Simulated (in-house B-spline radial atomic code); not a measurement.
Configurations of Md3+, with energies counted from [Rn] (5f5/2)6 (5f7/2)6. Level of theory: Dirac-Hartree-Fock, average of each configuration as written, Fermi nucleus of rms radius 5.89206 fm; calculated with a radial B-spline atomic code at the basis-set limit. Energies include first-order Breit, QED and recoil terms.

Occupations are held fixed; configurations that lie above the ionisation limit could autoionise.

| configuration | E - E(ref) (eV) | highest orbital | its <r> (bohr) |
| --- | --- | --- | --- |
| [Rn] (5f5/2)5 (5f7/2)7 | 2.352 | 5f7/2 | 1.036 |
| [Rn] (5f5/2)6 (5f7/2)5 (7d5/2)1 | 25.05 | 7d5/2 | 5.123 |
| [Rn] (5f5/2)3 (5f7/2)8 (10f7/2)1 | 42.214 | 10f7/2 | 22.81 |
| [Xe] 4f14 5d10 (5f5/2)6 (5f7/2)6 6s2 (6p1/2)1 (6p3/2)4 7s1 | 44.04 | 7s1/2 | 2.917 |
| [Xe] 4f14 (5d3/2)4 (5d5/2)5 (5f5/2)6 (5f7/2)6 6s2 6p6 (8g7/2)1 | 177.99 | 8g7/2 | 21.38 |

Problem. Order these further configurations by energy, lowest first.
A. [Rn] (5f5/2)4 (5f7/2)8
B. [Xe] (4f5/2)6 (4f7/2)7 5d10 (5f5/2)4 (5f7/2)8 6s2 6p6 (7g7/2)1
C. [Xe] 4f14 5d10 (5f5/2)4 (5f7/2)8 6s2 (6p1/2)2 (6p3/2)3 (8p1/2)1
D. [Rn] (5f5/2)3 (5f7/2)8 10s1
E. [Xe] 4f14 (5d3/2)4 (5d5/2)5 (5f5/2)5 (5f7/2)7 6s2 6p6 (9p1/2)1

Solution. A (4.0266 eV), D (39.108 eV), C (46.562 eV), E (176.61 eV), B (637.52 eV).

Problem. How far above the reference does [Xe] (4f5/2)5 (4f7/2)8 5d10 (5f5/2)6 (5f7/2)6 6s2 6p6 8s1 lie?

Solution. 641.17 eV; its least bound orbital is 8s1/2 with <r> = 5.432 bohr.

Run times: 12 timed runs behind this needed 1.1 to 2.6 s of wall time each (median 1.3 s), on one thread (processor not recorded).
